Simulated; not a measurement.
A geometry relaxed with PBE-D3(BJ)/def2-TZVP, charge 0, multiplicity 1:

```xyz
5

Sn     0.0000     0.0000     0.0000
H      1.3607    -1.0440    -0.0589
H      0.5115     1.6200    -0.2429
H     -1.1121    -0.4396    -1.2307
H     -0.7601    -0.1364     1.5325
```

Task: Write the SMILES and the bond lengths and angles.

Result: `[SnH4]`
Bonded distances (Å): Sn1–H2 1.716, Sn1–H3 1.716, Sn1–H4 1.716, Sn1–H5 1.716. Bond angles (°): H2–Sn1–H3 109.5, H2–Sn1–H4 109.5, H2–Sn1–H5 109.5, H3–Sn1–H4 109.5, H3–Sn1–H5 109.5, H4–Sn1–H5 109.5.
